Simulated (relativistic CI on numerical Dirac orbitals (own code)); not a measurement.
Sg XXXVI: sensitivity of the levels to the model

Base calculation: Dirac-Coulomb-Breit CI, separate exchange-only KLI orbitals for each configuration, model QED (radiative potential, 1s self-energy scaled to tabulated hydrogen-like ionisation energies), unscaled Slater integrals.

Configuration list (outside the closed core [Kr] 4d10 4f14): 5s2.5p6.5d3, 5s2.5p6.5d2.5f, 5s2.5p5.5d4, 5s2.5p6.5d2.5g, 5s2.5p6.5d2.6s, 5s2.5p5.5d3.5f, 5s.5p6.5d4, 5s2.5p6.5d.5f.6s, 5s2.5p6.5d2.6p, 5s2.5p5.5d3.5g, 5s.5p6.5d3.5f, 5s2.5p6.5d.5f.5g, 5s2.5p6.5d.6s.6p, 5s2.5p6.5d2.6d, 5s.5p6.5d3.5g, 5s2.5p6.5d2.7s, 5s2.5p6.5d2.6g, 5s2.5p6.5d2.7d, 5s.5p6.5d3.6s, 5s2.5p6.5d2.8s, 5s2.5p6.5d2.8d, 5s2.5p6.5d.5f2, 5s2.5p6.5f3, 5s2.5p6.5f2.5g, 5s2.5p6.5f2.6s, 5s2.5p5.5d.5f3, 5s2.5p6.5d.6s2, 5s2.5p6.5f.6s2, 5s2.5p6.5g.6s2, 5s2.5p5.5d.5f.6s2, 5s2.5p6.5d.6p2, 5s2.5p6.5f.6p2, 5s2.5p6.5g.6p2, 5s2.5p6.6s.6p2, 5s2.5p5.5d.5f.6p2. Double excitations out of closed p, d and f shells are left out; levels of such configurations are missing from the list, as are those of other unlisted configurations, and high levels can miss mixing partners. These lack a partner that the ground configuration has and come out too high: 5s2.5p6.5d2.6p, 5s2.5p5.5d3.5g, 5s.5p6.5d3.5f, 5s2.5p6.5d2.6d, 5s.5p6.5d3.5g.

Variants: (1) QED terms removed; (2) configuration mixing switched off. Shifts of the energy above 5s2.5p6.5d3 4F_3/2, in cm⁻¹, for the lowest level and the first level of each name with at least 55 % of one term (blank where a level changes its place among those of its configuration and J or its character, or is not in the variant):

```csv
Level,Base,Δ(1),Δ(2)
5s2.5p6.5d3 4F_3/2,0,0,0
5s2.5p6.5d3 4F_5/2,206341,-446,+148
5s2.5p6.5d3 4P_1/2,233734,-442,+1431
5s2.5p6.5d3 4F_7/2,435578,-890,+536
5s2.5p6.5d3 2P_1/2,466615,-893,+1130
5s2.5p6.5d3 2H_11/2,471841,-892,+2844
5s2.5p6.5d3 2F_7/2,492348,-886,+3251
5s2.5p6.5d3 2D_3/2,544968,-898,+221
```

At this charge energies of transitions that change n are usually good to better than 1 %, and those within a shell (Δn = 0) to a few per cent. Terms inside the open d or f shell come out 10 to 20 % too wide with unscaled integrals.

Ionisation energy from the two ground configurations alone: base 1180.96 eV. The NIST ASD value (theoretical) is 1181 eV.

LS names give the leading component of a level, which can be under half, so a name can repeat, a term be missing and a line seem to break the LS rules.

Timing: 3 timed runs behind this took 13 to 15 s of wall time each, on one thread of Arm Neoverse V1. The hosts were shared with other jobs, which can slow a run.
